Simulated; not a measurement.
Input (SVWN5/def2-TZVPD):

Input:
```yaml
crystal:
  periodic: [false, false, false]
  atoms:
    - {symbol: C, position_ang: [-0.00057125, -0.00152538, 0.99189986]}
    - {symbol: C, position_ang: [0.00057125, 0.00152538, -0.99189986]}
    - {symbol: H, position_ang: [1.07530683, 0.00252215, 1.13366731]}
    - {symbol: H, position_ang: [-0.54232627, 0.92793247, 1.13415883]}
    - {symbol: H, position_ang: [-0.53493815, -0.93568192, 1.13129715]}
    - {symbol: H, position_ang: [0.53493815, 0.93568192, -1.13129715]}
    - {symbol: H, position_ang: [-1.07530683, -0.00252215, -1.13366731]}
    - {symbol: H, position_ang: [0.54232627, -0.92793247, -1.13415883]}
basis:
  gaussian:
    orbitals: def2-TZVPD
hamiltonian:
  xc: {name: SVWN5}
```

Output:

```
Functional definition: SVWN5
integrals: 0.03 GiB planned
654 factors; their error is unknown
mean field: 0.32 GiB planned
mean field evaluation 1: about -2140.4782 eV, gradient 6.2e1 eV
mean field evaluation 2: about -2127.5511 eV, gradient 8.9e1 eV
mean field evaluation 4: about -2149.9083 eV, gradient 2.1e0 eV
mean field evaluation 8: about -2149.9169 eV, gradient 6.7e-3 eV
mean field evaluation 16: about -2149.8833 eV, gradient 5.7e-5 eV
mean field -2149.88333977 eV, -79.0067554935 hartree, gradient 5.7e-5 eV, S^2 0.000000; 0 other end points of the search recorded, 0 dependent functions left out
reference -2149.88337835 eV, -79.0067569111 hartree; 9, 9 occupied and 119, 119 virtual orbitals, 654 factors
Total energy: -2149.88337835 eV, -79.0067569111 hartree
```
